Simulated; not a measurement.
Values are calculated unless marked as measured or tabulated.
Hg IV, 77 electrons, occupied as [Kr] 4d10 4f14 5s1.5 5p6 5d9 5f0.5 (fractional occupations, a model configuration). Level of theory: scalar-relativistic Kohn-Sham, PBE, spin-unpolarised, spherical densities, finite nucleus; Fermi nuclear charge, rms radius 5.4648 fm (a radial shooting solver on a logarithmic mesh with Libxc functionals).

Normalised radial functions P(r) = r R(r), r in bohr:

r,4p
0.0006285,0.0029
0.0008587,0.0048
0.001182,0.0081
0.001615,0.0135
0.002225,0.0228
0.003039,0.0378
0.004185,0.0633
0.005718,0.1033
0.007874,0.1674
0.01076,0.2605
0.01481,0.3918
0.02024,0.5456
0.02787,0.6887
0.03808,0.7264
0.05244,0.5290
0.07164,0.0230
0.09865,-0.6758
0.1348,-1.0522
0.1856,-0.5560
0.2536,0.6865
0.3492,1.6989
0.477,1.6079
0.657,0.8233
0.8975,0.2350
1.236,0.0314
1.689,0.0018
2.325,0.0000
3.177,0.0000
4.375,0.0000
5.977,0.0000
8.231,0.0000
11.24,0.0000

4p: eigenvalue -617.95 eV, 2 radial nodes at r = 0.0724, 0.216 bohr, <r> = 0.425 bohr, 90 % of the charge inside 0.616 bohr.

The run behind this needed 0.15 s on one thread (processor not recorded).
